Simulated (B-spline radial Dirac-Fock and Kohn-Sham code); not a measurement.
## Magnetic form factor of the 6d shell of Hs⁷⁺

System: Hs⁷⁺, [Rn] 5f14 6d1 (predicted ground configuration).

Input of the calculation (task.json; shells as n, l, electrons):

```json
{"items": [{
  "Z": 108,
  "q": 7,
  "cfg": [[1, 0, 2], [2, 0, 2], [2, 1, 6], [3, 0, 2], [3, 1, 6], [3, 2, 10], [4, 0, 2], [4, 1, 6], [4, 2, 10], [4, 3, 14], [5, 0, 2], [5, 1, 6], [5, 2, 10], [5, 3, 14], [6, 0, 2], [6, 1, 6], [6, 2, 1]],
  "A": 269,
  "rrms": 5.9666,
  "do": ["scatter"],
  "s": [0.0, 0.08, 0.09, 0.11, 0.13, 0.16, 0.19, 0.22, 0.26, 0.32, 0.38, 0.45, 0.54, 0.64, 0.76, 0.91, 1.08, 1.29, 1.54, 1.84, 2.19, 2.61, 3.12],
  "pz": [0, 0.1, 0.15, 0.21, 0.31, 0.44, 0.64, 0.93, 1.4, 2.0, 2.9, 4.1, 6.0, 8.7, 13.0, 18.0, 27.0, 39.0, 56.0, 82.0, 120.0],
  "hv_scatter": [2000, 5000, 10000, 17479.3, 20000, 50000, 100000, 1000000]
}]}
```

Launch: `python xray_run.py task.json out`

The computed values come from a radial atomic solver: configuration-average Dirac-Fock orbitals. ⟨j_K⟩ is the integral of the 6d radial density with the spherical Bessel function j_K(4πsr), s = sin θ/λ.

| s (Å⁻¹) | ⟨j0⟩ | ⟨j2⟩ | ⟨j4⟩ |
| --- | --- | --- | --- |
| 0 | 1.0000 | 0.0000 | 0.0000 |
| 0.08 | 0.8717 | 0.0500 | 0.0009 |
| 0.09 | 0.8400 | 0.0619 | 0.0015 |
| 0.11 | 0.7694 | 0.0878 | 0.0032 |
| 0.13 | 0.6914 | 0.1153 | 0.0059 |
| 0.16 | 0.5665 | 0.1560 | 0.0122 |
| 0.19 | 0.4405 | 0.1922 | 0.0217 |
| 0.22 | 0.3217 | 0.2201 | 0.0341 |
| 0.26 | 0.1847 | 0.2409 | 0.0544 |
| 0.32 | 0.0399 | 0.2352 | 0.0874 |
| 0.38 | -0.0324 | 0.1951 | 0.1150 |
| 0.45 | -0.0496 | 0.1293 | 0.1310 |
| 0.54 | -0.0215 | 0.0521 | 0.1229 |
| 0.64 | 0.0157 | 0.0024 | 0.0893 |
| 0.76 | 0.0340 | -0.0119 | 0.0437 |
| 0.91 | 0.0252 | 0.0006 | 0.0074 |
| 1.08 | 0.0066 | 0.0148 | -0.0038 |
| 1.29 | -0.0037 | 0.0163 | 0.0022 |
| 1.54 | -0.0011 | 0.0072 | 0.0098 |

Radial moments of the shell: ⟨r²⟩ = 2.884, ⟨r⁴⟩ = 11.99, ⟨r⁶⟩ = 67.80 in powers of bohr.
